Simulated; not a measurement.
Er III, 66 electrons, occupied as [Xe] 4f12. Calculated with a radial shooting solver on a logarithmic mesh with Libxc functionals: scalar-relativistic Kohn-Sham, SCAN, spin-polarised, spherical densities, finite nucleus; open shells are filled with parallel spins first (spin-orbit coupling, left out, can overturn this in heavy ions); meta-GGA in the generalised Kohn-Sham scheme; Fermi nuclear charge, rms radius 5.2516 fm.

Local quantities along the radius. ELF = 1/(1 + alpha^2) is the electron localisation function; alpha = (tau - tau_W)/tau_unif compares the Pauli kinetic energy density with that of the uniform gas (summed over spins); -r V(r) is the screened charge that the Kohn-Sham potential of spin up presents (atomic units); s = |grad rho|/(2 (3 pi^2)^(1/3) rho^(4/3)) is the reduced gradient; 4 pi r^2 rho is in e/bohr. tau is taken from the large components.

r (bohr),ELF,alpha,-r V(r),s,4 pi r^2 rho
0.001288,0.999,0.02461,67.54,0.7595,7.938
0.001476,0.999,0.02533,67.47,0.7168,9.799
0.001704,0.999,0.02632,67.37,0.6784,12.20
0.001952,0.999,0.02754,67.28,0.6479,14.93
0.002255,0.999,0.02918,67.15,0.6212,18.39
0.002583,0.999,0.03115,67.02,0.6009,22.27
0.00296,0.999,0.03364,66.87,0.5851,26.78
0.003418,0.999,0.03700,66.69,0.5730,32.30
0.003916,0.998,0.04110,66.49,0.5658,38.21
0.004522,0.998,0.04674,66.25,0.5625,45.16
0.005181,0.997,0.05376,66.00,0.5635,52.27
0.005984,0.996,0.06373,65.69,0.5691,60.17
0.006855,0.994,0.07658,65.36,0.5786,67.69
0.007917,0.991,0.09558,64.96,0.5934,75.31
0.009071,0.986,0.1212,64.53,0.6119,81.71
0.01039,0.976,0.1582,64.06,0.6345,86.84
0.012,0.955,0.2167,63.50,0.6620,90.41
0.01375,0.917,0.3003,62.92,0.6892,91.69
0.01588,0.841,0.4347,62.25,0.7142,90.82
0.01819,0.721,0.6218,61.50,0.7255,88.27
0.02101,0.557,0.8915,59.66,0.7090,84.73
0.02407,0.418,1.179,59.82,0.6544,81.92
0.0278,0.339,1.398,58.42,0.5497,81.18
0.03185,0.336,1.407,57.26,0.4310,83.91
0.03649,0.401,1.222,55.82,0.3332,90.48
0.04214,0.525,0.9506,54.46,0.2831,100.8
0.04828,0.647,0.7391,53.25,0.2874,111.4
0.05576,0.727,0.6133,51.49,0.3297,120.0
0.06388,0.743,0.5882,49.77,0.3887,122.5
0.07378,0.690,0.6707,47.79,0.4533,117.8
0.08452,0.564,0.8789,44.98,0.4909,108.2
0.09761,0.408,1.204,43.64,0.4636,97.59
0.1118,0.341,1.391,41.20,0.3619,92.65
0.1281,0.391,1.248,38.75,0.2511,95.20
0.148,0.544,0.9155,36.34,0.2131,103.5
0.1695,0.682,0.6826,34.09,0.2612,109.5
0.1958,0.737,0.5972,31.44,0.3646,105.9
0.2243,0.684,0.6794,28.90,0.4833,91.17
0.2591,0.475,1.052,25.94,0.5735,70.03
0.2968,0.273,1.631,23.47,0.5059,54.71
0.3428,0.265,1.664,20.94,0.2681,49.94
0.3927,0.451,1.103,18.35,0.1572,54.27
0.4499,0.651,0.7321,16.44,0.2028,59.58
0.5196,0.718,0.6274,14.06,0.3172,58.64
0.5953,0.680,0.6866,12.00,0.4363,50.27
0.6875,0.550,0.9042,9.386,0.5471,37.69
0.7876,0.408,1.205,8.667,0.5931,27.21
0.9096,0.337,1.402,7.125,0.5661,19.83
1.042,0.374,1.294,5.942,0.5209,15.71
1.204,0.477,1.048,4.974,0.5326,12.70
1.379,0.568,0.8720,4.411,0.6191,10.07
1.58,0.588,0.8367,3.677,0.7790,7.354
1.824,0.520,0.9601,3.335,1.032,4.674
2.09,0.385,1.265,3.477,1.387,2.686
2.414,0.200,1.999,2.520,1.978,1.286
2.766,0.071,3.613,2.478,2.855,0.5523
3.194,0.016,7.930,2.384,4.364,0.1926
3.659,0.003,19.03,2.281,6.715,0.06158
4.226,0.000,52.76,2.184,10.87,0.01603
4.842,0.000,141.8,2.114,17.54,0.004017

On this mesh the ELF has minima near r = 0.032, 0.11, 0.34, 0.91 bohr, which separate the shells, and maxima near 0.064 (0.74), 0.20 (0.74), 0.52 (0.72), 1.6 (0.59).

Self-consistent cycle (total energy in hartree, residual of the potential): 1: -13068.88245, 1e+01; 2: -13083.18943, 5e+00; 3: -13085.66776, 2e+00; 4: -13085.05594, 3e+00; 5: -13086.34455, 2e-01; 6: -13086.35336, 5e-02; 7: -13086.35658, 4e-03; 8: -13086.35659, 1e-03; 9: -13086.35656, 2e-03; 10: -13086.35655, 3e-04; 11: -13086.35655, 8e-06; 12: -13086.35655, 5e-06.

The run behind this needed 0.31 s on one thread (processor not recorded).
